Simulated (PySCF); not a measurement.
## Ionisation energy of Ra⁵⁶⁺ by level of theory

Ra⁵⁶⁺ [Ar] 3d10 4s2 4p2 (3P) → Ra⁵⁷⁺ [Ar] 3d10 4s2 4p1 (2P), as a difference of total energies. All numbers are calculated (PySCF 2.14, no relativity, point nucleus, in an even-tempered Gaussian basis (17 s from 8 bohr⁻², ratio 2.5; 11 p from 10 bohr⁻², ratio 2.5; 8 d from 18 bohr⁻², ratio 2.5; 4 f from 49 bohr⁻², ratio 2.7; 4 g from 74 bohr⁻², ratio 2.7)). Correlated levels: outer shells: [Ne] frozen; virtual orbitals above 40 to 60 times the deepest correlated orbital energy dropped. The calculations carry no spin-orbit coupling.

| method | ionisation energy (eV) |
| --- | --- |
| UHF | 3374.4 |
| LDA | 3377.6 |
| PBE | 3376.9 |
| PBE0 | 3376.6 |
| r2SCAN | 3376.7 |
| M06-2X | 3376.3 |
| M06-L | 3375.3 |
| MP2 (outer shells) | 3375.6 |
| SCS-MP2 (outer shells) | 3375.3 |

Spin-orbit coupling is strong in these open shells (close to jj coupling). The scalar numbers leave it out and a first-order estimate fails, so it can dominate the gap to the real levels.

The gap to the reference is mostly relativistic.

For comparison: 3682 ± 5 eV (theoretical estimate listed by NIST; NIST Atomic Spectra Database, ionization energies).
